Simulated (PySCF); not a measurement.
## ¹⁹F chemical shifts

Relativity neglected, isolated molecule, equivalent nuclei averaged, one computed conformer. Structure optimised with GFN2-xTB; shieldings: GIAO PBE0/pcSseg-1; PySCF 2.14.0 with density-fitted response routines.

Shieldings were converted by a linear fit to measured shifts: ¹⁹F (scatter 6.0 ppm rms, 7.0 ppm with the 5 outliers that the fit left out vs CFCl3, solution or neat liquid, with a term for F on sp3 carbon). A few per cent of atoms miss by over 2 rms, more outside the fitted compound classes.

Problem. Give the ¹⁹F shifts of `C=C(C)P(C(F)(F)F)C(F)(F)F`, `O=C(F)c1cc([SiH3])cs1`.

Solution. 
| compound | environment | δ (ppm) |
| --- | --- | --- |
| C=C(C)P(C(F)(F)F)C(F)(F)F | fluorine of a CF3 group (×6) | -51.4 |
| O=C(F)c1cc([SiH3])cs1 | fluorine bonded to C | 15.6 |

Problem. Order these by ¹⁹F shift, lowest first.
A. C[P@]1(=N[SiH3])C=C(F)C=C1[SiH3]
B. FC(F)(F)P(C1CC1)C(F)(F)F
C. O=C(F)c1sccc1[SiH3]

Solution. A (-98.3 ppm, vinylic fluorine), B (-56.3 ppm, fluorine of a CF3 group), C (12.2 ppm, fluorine bonded to C).

Time and hardware: 5 timed runs behind this (PBE0/pcSseg-1 NMR shielding; inputs of 14 to 21 atoms) took 32 to 57 s of wall time each (median 45 s), on one thread of Arm Neoverse V2 or Intel Xeon 6975P-C (where recorded). Some hosts were shared with other jobs, which can slow a run.
